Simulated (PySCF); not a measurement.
C₈H₁₇Te, charge +1, singlet, geometry from GFN2-xTB (a state made from the parent by changing its charge) (all electrons, no relativity); R2SCAN/STO-3G in PySCF.

Here is a job for PySCF.
```python
from pyscf import gto, scf, dft

mol = gto.M(
    atom='''
C    -0.38713608   -1.45268078   -1.28554864
C     0.64569212   -1.86458254   -0.35268841
C     0.41363737   -3.08822343    0.47822029
C     2.07380193   -1.51359539   -0.60527520
Te   -0.66990480   -0.15083801    0.45327750
C     0.22017949    1.84062438   -0.19825531
C     1.56484981    2.02639159    0.48027827
C    -0.81223182    2.81818333    0.34587964
C     0.31204075    1.91383515   -1.70842170
H    -1.23520059   -2.10959329   -1.42944118
H    -0.09194156   -0.90442417   -2.17009921
H     0.72255300   -3.96309165   -0.09662874
H    -0.63867932   -3.21287641    0.73440413
H     1.00664162   -3.07076115    1.39095176
H     2.17864740   -0.62622186   -1.22414572
H     2.53655584   -2.34599463   -1.13860825
H     2.62682239   -1.38383502    0.32347881
H     2.30971750    1.32184901    0.11788534
H     1.92954791    3.03059028    0.26785858
H     1.47809671    1.92725692    1.56166428
H    -1.77952220    2.68853160   -0.13967600
H    -0.93895835    2.70357243    1.42332560
H    -0.47597075    3.83710767    0.15922515
H    -0.65041969    1.71365325   -2.17824218
H     0.61042188    2.92360232   -1.98779180
H     1.06173631    1.23449728   -2.10972417
''',
    basis='sto-3g',
    charge=1,
    verbose=4,
)

mf = dft.RKS(mol)
mf.xc = 'r2scan'
mf.kernel()
mf.analyze()
```

Q: What does PySCF print? Leave out banner, timings and long lists.

A: 
```
PySCF version 2.14.0

[INPUT] verbose = 4
[INPUT] num. atoms = 26
[INPUT] num. electrons = 116
[INPUT] charge = 1
[INPUT] spin (= nelec alpha-beta = 2S) = 0
[INPUT] symmetry False subgroup None
[INPUT] Mole.unit = angstrom
[INPUT] Symbol           X                Y                Z      unit          X                Y                Z       unit  Magmom
[...]
nuclear repulsion = 990.40905623146
number of shells = 52
number of NR pGTOs = 252
number of NR cGTOs = 84
basis = sto-3g
ecp = {}

******** <class 'pyscf.dft.rks.RKS'> ********
method = RKS
initial guess = minao
damping factor = 0
level_shift factor = 0
DIIS = <class 'pyscf.scf.diis.CDIIS'>
diis_start_cycle = 1
diis_space = 8
diis_damp = 0
SCF conv_tol = 1e-09
SCF conv_tol_grad = None
SCF max_cycles = 50
direct_scf = True
direct_scf_tol = 1e-13
XC library pyscf.dft.libxc version 7.1.2
    S. Lehtola, C. Steigemann, M. J. T. Oliveira, and M. A. L. Marques,  SoftwareX 7, 1–5 (2018)
XC functionals = r2scan
    J. W. Furness, A. D. Kaplan, J. Ning, J. P. Perdew, and J. Sun,  J. Phys. Chem. Lett. 11, 8208–8215 (2020)
    J. W. Furness, A. D. Kaplan, J. Ning, J. P. Perdew, and J. Sun,  J. Phys. Chem. Lett. 11, 9248–9248 (2020)
    J. W. Furness, A. D. Kaplan, J. Ning, J. P. Perdew, and J. Sun,  J. Phys. Chem. Lett. 11, 8208–8215 (2020)
    J. W. Furness, A. D. Kaplan, J. Ning, J. P. Perdew, and J. Sun,  J. Phys. Chem. Lett. 11, 9248–9248 (2020)
radial grids:
    Treutler-Ahlrichs [JCP 102, 346 (1995); DOI:10.1063/1.469408] (M4) radial grids

becke partition: Becke, JCP 88, 2547 (1988); DOI:10.1063/1.454033
pruning grids: <function nwchem_prune>
grids dens level: 3
symmetrized grids: False
atomic radii adjust function: <function treutler_atomic_radii_adjust>
small_rho_cutoff = 0
Set gradient conv threshold to 3.16228e-05
Initial guess from minao.
tot grids = 301640
init E= -6841.33638773224
[...]
cycle= 1 E= -6860.24018136344  delta_E= -18.9  |g|= 0.521  |ddm|=  6.1
[...]
cycle= 2 E= -6859.77663398908  delta_E= 0.464  |g|=  1.1  |ddm|= 3.48
[...]
cycle= 3 E= -6860.3983644396  delta_E= -0.622  |g|= 0.18  |ddm|= 2.41
[...]
cycle= 4 E= -6860.40949488041  delta_E= -0.0111  |g|= 0.0536  |ddm|= 0.363
[...]
cycle= 5 E= -6860.41023275416  delta_E= -0.000738  |g|= 0.0271  |ddm|= 0.122
[...]
cycle= 6 E= -6860.41049502946  delta_E= -0.000262  |g|= 0.0026  |ddm|= 0.0448
[...]
cycle= 7 E= -6860.41049793041  delta_E= -2.9e-06  |g|= 0.000828  |ddm|= 0.00592
[...]
cycle= 8 E= -6860.41049814773  delta_E= -2.17e-07  |g|= 0.000261  |ddm|= 0.00153
[...]
cycle= 9 E= -6860.41049816845  delta_E= -2.07e-08  |g|= 6.74e-05  |ddm|= 0.000437
[...]
cycle= 10 E= -6860.41049817034  delta_E= -1.88e-09  |g|= 7.13e-06  |ddm|= 0.000117
[...]
cycle= 11 E= -6860.41049817043  delta_E= -9.64e-11  |g|= 6.58e-07  |ddm|= 1.59e-05
[...]
Extra cycle  E= -6860.41049817038  delta_E= 5.73e-11  |g|= 6.35e-07  |ddm|= 1.96e-06
converged SCF energy = -6860.41049817038
**** SCF Summaries ****
Total Energy =                       -6860.410498170375831
Nuclear Repulsion Energy =             990.409056231459658
One-electron Energy =               -11398.825902452757873
Two-electron Energy =                 3548.006348050922497
Two-electron Coulomb Energy =         3768.904423485000734
DFT Exchange-Correlation Energy =     -220.898075434078265
HOMO-LUMO gap [eV] =                     5.278440776441449
**** MO energy ****
[...]
 ** Mulliken pop on meta-lowdin orthogonal AOs  **
 ** Mulliken pop  **
 ** Mulliken atomic charges  **
charge of    0C =     -0.12663
charge of    1C =      0.07566
charge of    2C =     -0.14927
charge of    3C =     -0.15178
charge of    4Te =      0.46124
charge of    5C =      0.03951
charge of    6C =     -0.15249
charge of    7C =     -0.15033
charge of    8C =     -0.15396
charge of    9H =      0.10426
charge of   10H =      0.09824
charge of   11H =      0.09161
charge of   12H =      0.07403
charge of   13H =      0.08294
charge of   14H =      0.06742
charge of   15H =      0.09540
charge of   16H =      0.08330
charge of   17H =      0.05830
charge of   18H =      0.07838
charge of   19H =      0.06563
charge of   20H =      0.06486
charge of   21H =      0.06446
charge of   22H =      0.07726
charge of   23H =      0.06352
charge of   24H =      0.08303
charge of   25H =      0.05539

WARN: System has nonzero charge 1; the dipole moment is origin-dependent.
Location of origin: [0. 0. 0.]

Dipole moment(X, Y, Z, Debye):  1.42827, -1.49080, -1.85247
```
